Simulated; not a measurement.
Computed with an electronic-structure code on PBE0-D4/def2-TZVP structures; ΔE is electronic, products minus reactants. CCSD(T)/CBS is the MP2 limit (def2-TZVPP, def2-QZVPP) plus CCSD(T) − MP2 in def2-TZVPP, frozen cores. Functionals use def2-TZVPP. B3LYP here is the variant with VWN-RPA as its local correlation; programs differ in this. For Br outer-core shells are correlated without core-valence functions, which leaves a few kJ/mol of doubt a bond. Scalar relativity is left out up to krypton. One conformer a species, not always the lowest.

`[ZnH][O][SiH2]Br` + `C#COCF` → `C#CO[SiH2]Br` + `FC[O][ZnH]`  (formal exchange of groups at the Si–O bond)

`[ZnH][O][SiH2]Br`:

Cartesian coordinates in Å:
```
Zn -0.946 0.276 1.681
O -0.998 -0.165 -0.059
Si 0.243 -0.230 -1.073
Br 2.102 0.332 0.077
H -1.030 0.629 3.148
H 0.489 -1.594 -1.597
H 0.140 0.752 -2.177
```

`C#COCF`:

Cartesian coordinates in Å:
```
C -0.647 0.903 1.779
C -0.515 0.067 0.930
O -0.381 -0.845 0.020
C 0.433 -0.446 -1.073
F 0.465 -1.494 -1.912
H -0.776 1.631 2.543
H -0.022 0.414 -1.572
H 1.444 -0.229 -0.714
```

`C#CO[SiH2]Br`:

Cartesian coordinates in Å:
```
C 0.767 2.126 0.579
C -0.002 1.254 0.286
O -0.841 0.320 -0.030
Si -0.283 -1.233 -0.316
Br -2.063 -2.415 -0.804
H 1.436 2.909 0.840
H 0.638 -1.208 -1.469
H 0.347 -1.753 0.913
```

`FC[O][ZnH]`:

```xyz
7

F    -0.014    1.014    0.843
C     0.025    0.831   -0.572
O     0.019   -0.484   -0.841
Zn   -0.034   -1.517    0.647
H    -0.864    1.351   -0.950
H     0.945    1.333   -0.898
H    -0.076   -2.529    1.772
```

```json
{"level": "ωB97M-V", "ΔE (kJ/mol)": "17.5"}
{"level": "B3LYP", "ΔE (kJ/mol)": "15.5"}
{"level": "HF/def2-TZVPP", "ΔE (kJ/mol)": "23.3"}
{"level": "MP2/def2-TZVPP", "ΔE (kJ/mol)": "20.4"}
{"level": "CCSD/def2-TZVPP", "ΔE (kJ/mol)": "19.8"}
{"level": "MP2/def2-QZVPP", "ΔE (kJ/mol)": "20.9"}
{"level": "HF/CBS(def2)", "ΔE (kJ/mol)": "23.8"}
{"level": "MP2/CBS(def2)", "ΔE (kJ/mol)": "21.0"}
```

**Question.** What does CCSD(T)/CBS give? (Best estimate.)

**Answer.** Computed: +19.9 kJ/mol. The listed levels differ from it by -2.4, -4.4, 3.4, 0.5, -0.1, 1.0, 3.9, 1.1 kJ/mol.

Largest T1 diagnostic among the species: 0.016.

From PBE to PBE0 (25 % exact exchange), in def2-TZVPP and without D4, ΔE moves by +3.4 kJ/mol.

Wall-clock times of runs on species here (7 to 8 atoms): PBE0-D4/def2-TZVPP single point (4 runs), 2.3 to 3.7 s each; B97M-V/def2-TZVPP single point (3 runs), 8.5 to 9.5 s each; wB97M-V/def2-TZVPP single point (4 runs), 8 to 13 s each; PBE0-D4/def2-TZVP relaxation (4 runs), 27 to 42 s each; CCSD(T)/def2-TZVPP single point (2 runs), 1.7 to 2.3 min each; PBE0-D4/def2-TZVP vibrational analysis (3 runs), 1.8 to 2.1 min each. They ran on 2 to 4 threads of Arm Neoverse V1 or Arm Neoverse V2. The hosts were shared with other jobs. The program was a development build.
